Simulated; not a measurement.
All-electron atom: At35+ in [Kr] 4d10 4f4.

All-electron calculation, non-relativistic Kohn-Sham, TPSS, spin-polarised, spherical densities, point nucleus; open shells are filled with parallel spins first (spin-orbit coupling, left out, can overturn this in heavy ions); meta-GGA in the generalised Kohn-Sham scheme; relativity is left out, which matters for an element this heavy. Program: a radial shooting solver on a logarithmic mesh with Libxc functionals.

Energy parts (eV):
| part | energy |
|---|---|
| total | -560734.79 |
| kinetic | 560653.39 |
| electron-nucleus | -1263615.87 |
| Hartree | 151216.27 |
| exchange-correlation | -8988.58 |

Orbitals (lengths in bohr, moments of r in powers of bohr; <r^-3> diverges for s and p1/2):
orbital  occ.  eigenvalue (eV)       <r^4>  <1/r>  <r^-3>
1s down     1        -86526.19   4.509e-07  84.46       -
1s up       1        -86526.18   4.509e-07  84.46       -
2s up       1        -15809.78  0.00007164  19.95       -
2s down     1        -15809.58  0.00007162  19.95       -
2p up       3        -15289.49  0.00004467  19.99   21940
2p down     3        -15289.37  0.00004467  19.99   21940
3s up       1        -4826.117    0.002304  7.838       -
3s down     1        -4819.392    0.002298  7.848       -
3p up       3        -4579.928    0.002015  7.791    4923
3p down     3        -4573.791    0.002009  7.800    4936
3d up       5        -4123.199    0.001309  7.717   883.5
3d down     5        -4118.675    0.001303  7.725   885.6
4s up       1        -1995.516     0.03766  3.714       -
4s down     1        -1988.390     0.03786  3.705       -
4p up       3        -1884.201     0.03797  3.651    1415
4p down     3        -1876.862     0.03821  3.641    1406
4d up       5        -1681.691     0.03707  3.531   239.8
4d down     5        -1673.736     0.03740  3.520   238.0
4f up       4        -1418.470     0.03031  3.341   63.17
4f down     0        -1408.805     0.03078  3.334   62.89

The highest occupied level is 4f up at -1418.5 eV. Spin moment in Bohr magnetons: 4. The spin density at the nucleus is -6.07 e/bohr^3 (1s 0.01, 2s -1.31, 3s -13.21, 4s 8.44). Summed over all electrons, <r^2> = 4.066 bohr^2, which gives a Langevin (diamagnetic) susceptibility term of -3.22 x 10^-6 cm^3/mol. For comparison, the ionisation energy in NIST's Atomic Spectra Database is 1450 eV (theoretical). In exact Kohn-Sham theory the highest level is minus the ionisation energy, but local and semilocal functionals leave it too shallow, through self-interaction and a potential that decays too fast; potentials with the right tail come closer. The density falls to 0.001 e/bohr^3 at r = 1.08 bohr. The electron density at the nucleus is 4.419e+05 e/bohr^3. Virial ratio -V/T = 2.00015.

Time and hardware: the run behind this took 0.16 s (wall time) on one thread (processor not recorded).
